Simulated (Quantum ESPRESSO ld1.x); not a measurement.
Values are calculated unless marked as measured or tabulated.
Species: U. Configuration: [Rn] 5f3 6d1 7s2 (the NIST ground configuration).

Code: ld1.x of Quantum ESPRESSO 7.5. Model: scalar-relativistic Kohn-Sham, LDA (Slater exchange, Perdew-Wang correlation), spin-polarised, spherical densities, point nucleus; open shells are filled with parallel spins first.

Energy parts (hartree):
total: -27965.154
kinetic: 32924.318
electron-nucleus: -70842.968
Hartree: 10411.572
exchange-correlation: -458.077

Orbitals (lengths in bohr, moments of r in powers of bohr; r(max) is where P^2 peaks):
orbital,occ.,eigenvalue (hartree),<r^4>,<1/r>,<r>,r(max)
1s up,1,-4263.82,1.955e-07,123.0,0.01364,0.008119
1s down,1,-4263.82,1.955e-07,123.0,0.01364,0.008119
2s up,1,-797.263,0.00002679,28.96,0.05730,0.04829
2s down,1,-797.262,0.00002679,28.96,0.05730,0.04829
2p up,3,-662.159,0.00002443,24.15,0.05341,0.04128
2p down,3,-662.158,0.00002443,24.15,0.05341,0.04128
3s up,1,-201.279,0.0009461,10.67,0.1479,0.1367
3s down,1,-201.270,0.0009461,10.67,0.1479,0.1367
3p up,3,-163.801,0.001130,9.315,0.1522,0.1395
3p down,3,-163.791,0.001130,9.315,0.1522,0.1395
3d up,5,-131.354,0.0008719,8.646,0.1384,0.1140
3d down,5,-131.346,0.0008718,8.646,0.1384,0.1140
4s up,1,-51.2558,0.01916,4.656,0.3203,0.3044
4s down,1,-51.2485,0.01916,4.656,0.3203,0.3044
4p up,3,-39.0179,0.02667,4.091,0.3452,0.3255
4p down,3,-39.0112,0.02667,4.091,0.3452,0.3256
4d up,5,-26.7347,0.03355,3.696,0.3582,0.3286
4d down,5,-26.7274,0.03353,3.696,0.3582,0.3286
4f up,7,-13.7064,0.03880,3.353,0.3547,0.2852
4f down,7,-13.6963,0.03872,3.353,0.3546,0.2852
5s up,1,-11.4141,0.3464,2.100,0.6668,0.6326
5s down,1,-11.3808,0.3447,2.103,0.6661,0.6322
5p up,3,-7.62555,0.5748,1.809,0.7517,0.7037
5p down,3,-7.58286,0.5713,1.812,0.7506,0.7030
5d up,5,-3.65572,1.194,1.497,0.8843,0.7973
5d down,5,-3.60272,1.186,1.501,0.8826,0.7960
5f up,3,-0.14950,19.73,0.9117,1.487,1.064
5f down,0,-0.09113,26.13,0.9005,1.527,1.062
6s up,1,-1.79005,8.318,0.8984,1.468,1.346
6s down,1,-1.72825,8.422,0.8961,1.471,1.346
6p up,3,-0.87899,20.78,0.7123,1.816,1.610
6p down,3,-0.82465,21.53,0.7072,1.828,1.614
6d up,1,-0.10256,283.2,0.4072,3.185,2.398
6d down,0,-0.07191,424.9,0.3816,3.438,2.468
7s up,1,-0.16954,489.5,0.3153,3.974,3.417
7s down,1,-0.14897,581.2,0.3028,4.128,3.512

The highest occupied level is 6d up at -2.791 eV. Summed over all electrons, <r^2> = 103.6 bohr^2, which gives a Langevin (diamagnetic) susceptibility term of -82 x 10^-6 cm^3/mol. The density falls to 0.001 e/bohr^3 at r = 5.34 bohr. Spin moment in Bohr magnetons: 4.

Timing: the run behind this needed 0.98 s (wall time) on one thread (processor not recorded).
